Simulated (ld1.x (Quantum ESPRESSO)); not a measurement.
# PBE PAW dataset for Cs (Z = 55), scalar-relativistic all-electron reference.

* Element: caesium
* Generator: ld1.x (Quantum ESPRESSO) 7.5
* Type: PAW
* Functional: PBE
* Relativity: scalar-relativistic
* Frozen core: [Kr] 4d10 5s2
* Valence charge: 7
* Reference configuration: 5p6 5d0 6s0.5 6p0.5
* Partial waves: 6s (bound): rcut 2.95, rcutus 3.60 bohr; 6s channel at 0.6 Ry: rcut 2.95, rcutus 3.60 bohr; 5p (bound): rcut 3.35, rcutus 4.25 bohr; 6p (bound): rcut 3.35, rcutus 4.25 bohr; 5d (bound, empty): rcut 3.95, rcutus 4.50 bohr; 5d channel at 1.6 Ry: rcut 3.95, rcutus 4.50 bohr
* Local potential: all-electron potential smoothed inside 2.90 bohr (lloc = -1)
* Core correction: Bessel-smoothed model core, default radius (core density twice the valence density)
* Augmentation charge: PSQ, radius 3.05 bohr

All-electron outer shells of the reference configuration (PBE, scalar-relativistic, ld1.x):

```csv
shell,level (eV),outermost node (bohr),outermost maximum (bohr)
4d,-74.90,0.33,0.72
5s,-27.38,0.82,1.54
5p,-14.15,0.89,1.79
6s,-2.41,2.10,4.68
6p,-1.04,2.60,6.81
5d,-0.76,1.06,3.21
```

(1) Does the generator finish with these settings?

Results:

(1) No. ld1.x (Quantum ESPRESSO) 7.5 stopped with "run_pseudo: Errors in PS-KS equation": the pseudo-atom solver did not find the valence states with the expected number of nodes, which is the usual sign of a ghost state. Before that it printed "Warning: n=1, l=0 expected 0 nodes, found 1".

Timing: the calculation behind this lasted 1 s of wall time on one thread (processor not recorded).
